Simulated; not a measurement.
Ideal-gas functions of CH3FOTe, SMILES `OC(F)[TeH]` at 298.15 K and 1 bar, from a frequency run at PBE0-D4/def2-TZVP.

Molar mass 177.63 g/mol, point group C1 (symmetry number 1), electronic degeneracy 1, moments of inertia 54.296, 243.117, 285.931 u Å². Harmonic wavenumbers (cm⁻¹, unscaled): 132, 236, 253, 455, 555, 611, 633, 1034, 1153, 1206, 1330, 1422, 2166, 3139, 3803.

Use S(trans) = R[1.5 ln M + 2.5 ln T − 1.1517]; rotational temperatures θ = 24.2544 K / I; S(rot) = R[ln(√π/σ · √(T³/θAθBθC)) + 1.5]; for each mode x = 1.438777 ν̃/T, S = R[x/(eˣ − 1) − ln(1 − e⁻ˣ)] and H = RT x/(eˣ − 1); 1 cm⁻¹ = 0.0119627 kJ/mol; R = 8.31446 J/(mol·K).

Problem. By hand: the entropy, in J/(mol·K).

Solution. Translation 173.5. Rotation: θ = 0.4467, 0.0998, 0.0848 K, giving 111.5. Vibration, mode by mode: 12.20, 7.67, 7.15, 3.27, 2.23, 1.80, 1.66, 0.34, 0.21, 0.17, 0.10, 0.07, 0.00, 0.00, 0.00, in all 36.9. Electronic 0.0. Sum 321.9 J/(mol·K).

Problem. By hand: H − E and G − E in kJ/mol, counted from the electronic energy.

Solution. Zero-point energy ½ × 18128 × 0.0119627 = 108.4; thermal vibration 6.5; translation, rotation and pV give 4 RT = 9.9. H − E = 124.8 kJ/mol, and G − E = 124.8 − 298.15 × 321.9/1000 = 28.8 kJ/mol.

Vibration gives 11 % of the entropy, 12.2 J/(mol·K) of it from the mode under 150 cm⁻¹: soft modes count most, and the harmonic formula is weakest for them. The sum counts one conformer and one mirror image; others add a mixing term.

Wall-clock times of runs on this molecule (7 atoms): PBE0-D4/def2-TZVP relaxation, 24 s; PBE0-D4/def2-TZVP vibrational analysis, 65 s. They ran on 2 threads of AMD EPYC 9R14. The hosts were shared with other jobs. The program was a development build.
